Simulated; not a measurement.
CH7ClOSi, singlet: at the end structure of a reaction step.

The input file, in.yaml:

```yaml
crystal:
  periodic: [false, false, false]
  atoms:
    - {symbol: Si, position_ang: [-0.777876, 0.279524, -0.943643]}
    - {symbol: O, position_ang: [1.737001, 0.753212, 1.436534]}
    - {symbol: H, position_ang: [-1.738402, 0.119625, -2.063019]}
    - {symbol: H, position_ang: [-1.072234, 1.537690, -0.218153]}
    - {symbol: C, position_ang: [-0.745339, -1.196335, 0.173441]}
    - {symbol: H, position_ang: [1.978330, 0.788007, 0.504897]}
    - {symbol: Cl, position_ang: [1.081746, 0.532834, -1.839886]}
    - {symbol: H, position_ang: [1.770838, 1.663371, 1.738673]}
    - {symbol: H, position_ang: [-0.026067, -1.032079, 0.978087]}
    - {symbol: H, position_ang: [-0.471691, -2.097905, -0.378213]}
    - {symbol: H, position_ang: [-1.736207, -1.347746, 0.611382]}
basis:
  gaussian: {orbitals: "def2-QZVPP.json"}
correlation: {method: mp2}
```

The basis file named in the input lies beside it (Basis Set Exchange, JSON).

Run by:

```bash
dft run in.yaml --threads 4 --pin off --events-out ev --progress --plain --max-ram 9574MiB
```

The run's output:

```
Functional definition: HF
  name "HF"
  cite "Fock, Z. Phys. 61, 126 (1930) doi:10.1007/BF01340294"
  parent pbe
  exchange = exact_x
  correlation = 0
2738 factors; integrals over basis functions are off by at most 1.1e-3 eV
mean field evaluation 1: about -23544.8715 eV, gradient 4.3e1 eV
mean field evaluation 2: about -23544.9817 eV, gradient 4.3e1 eV
mean field evaluation 4: about -23548.8565 eV, gradient 3.5e0 eV
mean field evaluation 8: about -23548.9057 eV, gradient 2.2e-1 eV
mean field -23548.90593738 eV, -865.4063311769 hartree, gradient 8.4e-6 eV, S^2 0.000000; 0 other end points of the search recorded, 0 dependent functions left out
12 core orbitals not correlated: weight in the atoms' cores, before any rotation towards them, 1.000 or more for the frozen orbitals, at most 0.000 for the correlated occupied ones
reference -23548.90593738 eV, -865.4063311769 hartree; 14, 14 occupied and 438, 438 virtual orbitals, 2738 factors
second order -22.43012249 eV of doubles, -0.00000000 eV of singles
Total energy: -23571.33605987 eV, -866.2306229746 hartree
```

The run took 29 s on 4 CPU threads of an Arm Neoverse V1 (shared host), with 2.5 GiB of host memory at its peak.
